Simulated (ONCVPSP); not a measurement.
# Building the ONCV potential for hydrogen (H) (PBEsol, scalar-relativistic).

H, optimised norm-conserving Vanderbilt (ONCV), made with ONCVPSP 4.0.1 (PBEsol, scalar-relativistic). Core none, reference 1s1. Waves: 1s: rc 0.75 bohr, ncon 4, nbas 7, qcut 11.2 1/bohr, 2 projectors, debl 1.7 Ha. Local part: polynomial inside 0.50 bohr (lpopt 5, dvloc0 0 Ha). Core correction: none.

All-electron outer shells of the reference configuration (PBEsol, scalar-relativistic, ld1.x):

```tsv
shell	level (eV)	outermost node (bohr)	outermost maximum (bohr)
1s	-6.33	–	1.05
```

Does the generator finish with these settings?

Yes, a potential is produced and its reference levels are reproduced.

Estimate the cutoffs (Ha) at which the residual kinetic energy of the hardest occupied pseudo-wave falls to 1 and 0.1 mHa per electron.

28 Ha and 45 Ha.

What does a ghost test show?

No bound ghost flagged; no localised positive-energy state flagged.

Time and hardware: the ONCVPSP run behind this needed 0.76 s of wall time on one thread (processor not recorded).
